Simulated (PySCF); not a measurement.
Isomers of C4H4F2O, mass 106.023 u with the commonest isotopes. Computed with PBE0-D3(BJ)/def2-SVP geometry optimisation, gas phase in PySCF. One conformer each, none proved a minimum here; rigid rotors.

**Question.** Order these by dipole moment, smallest first.
A. `[CH3:1][O:2][C:3]([F:4])=[C:5]=[CH:6][F:7]` with C1–O2–C3–F4 179°
B. `[CH3:1][O:2][C:3]1=[C:4]([F:5])[C@@H:6]1[F:7]` with C1–O2–C3–C4 179°
C. `[CH2:1]=[CH:2][O:3][CH:4]=[C:5]([F:6])[F:7]` with C1–C2–O3–C4 -10°, C2–O3–C4–C5 131°

**Answer.** C (1.36 D), A (2.60 D), B (2.84 D).

**Question.** Order these by radius of gyration √(Σ m r²/M), smallest first.
A. `[CH2:1]=[CH:2][O:3][CH:4]=[C:5]([F:6])[F:7]` with C1–C2–O3–C4 -10°, C2–O3–C4–C5 131°
B. `[CH3:1][O:2][C:3]([F:4])=[C:5]=[CH:6][F:7]` with C1–O2–C3–F4 179°
C. `[CH3:1][O:2][C:3]1=[C:4]([F:5])[C@@H:6]1[F:7]` with C1–O2–C3–C4 179°

**Answer.** C (1.887 Å), A (1.966 Å), B (1.996 Å).

**Question.** Order these by rotational constant B, smallest first.
A. `[CH3:1][O:2][C:3]([F:4])=[C:5]=[CH:6][F:7]` with C1–O2–C3–F4 179°
B. `[CH2:1]=[CH:2][O:3][CH:4]=[C:5]([F:6])[F:7]` with C1–C2–O3–C4 -10°, C2–O3–C4–C5 131°
C. `[CH3:1][O:2][C:3]1=[C:4]([F:5])[C@@H:6]1[F:7]` with C1–O2–C3–C4 179°

**Answer.** B (1447 MHz), A (1629 MHz), C (1981 MHz).

```csv
SMILES,point group,Ia (u·Å²),Ib (u·Å²),Ic (u·Å²),κ,μa (D),μb (D),μc (D)
COC1=C(F)[C@@H]1F,C1,132.25,255.12,367.34,-0.51,2.53,0.18,1.28
COC(F)=C=CF,C1,123.92,310.28,410.35,-0.72,0.33,2.31,1.14
C=COC=C(F)F,C1,80.64,349.28,389.37,-0.94,1.07,0.83,0.14
```

Run times: 3 timed runs behind this (PBE0-D3(BJ)/def2-SVP geometry optimisation; inputs of 11 atoms) took 46 to 85 s of wall time each, on one thread of Arm Neoverse V1 (where recorded). Some hosts were shared with other jobs.
